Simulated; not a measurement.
Computed with an electronic-structure code on PBE0-D4/def2-TZVP structures; ΔE is electronic, products minus reactants. CCSD(T)/CBS adds triple-zeta CCSD(T) − MP2 to the extrapolated MP2 energy (def2 sets, frozen cores). This one scheme is used for every species. def2 core potentials past Kr. For In outer-core shells are correlated without core-valence functions, which leaves a few kJ/mol of doubt a bond. Each species was taken in one conformer, which may not be the lowest.

Reaction (cleavage of the In–B bond): `C[BH][InH2]` + `CCO` → `CC[O][InH2]` + `BC`

```
          level  ΔE (eV)
CCSD/def2-TZVPP    -0.44
  HF/def2-QZVPP    -0.52
```

Q: What does CCSD(T)/CBS give? (An estimate is asked.)

A: Computed: -0.53 eV. The listed levels differ from it by 0.09, 0.01 eV.

Largest T1 diagnostic among the species: 0.016.

From PBE to PBE0 (25 % exact exchange), in def2-TZVPP and without D4, ΔE moves by +0.04 eV. The D4 term adds −0.04 eV with B3LYP and −0.02 eV with PBE0; it sums over pairs of atoms, weighted by their polarisabilities, and B3LYP, whose exchange is more repulsive, gets the larger term.

B3LYP here is the variant with VWN-RPA as its local correlation; programs differ in this.

CCSD(T)/CBS has its own doubt, a few kJ/mol and more with outer-core shells, so smaller differences from it don't rank the levels.

Wall times of runs on species here (7 to 11 atoms): PBE0-D4/def2-TZVPP single point (4 runs), 1.3 to 4.4 s each; PBE0-D4/def2-TZVP vibrational analysis (4 runs), 38 s to 5.3 min each. They ran on 2 threads of Arm Neoverse V2 (where recorded). Some hosts were shared with other jobs. The program was a development build.
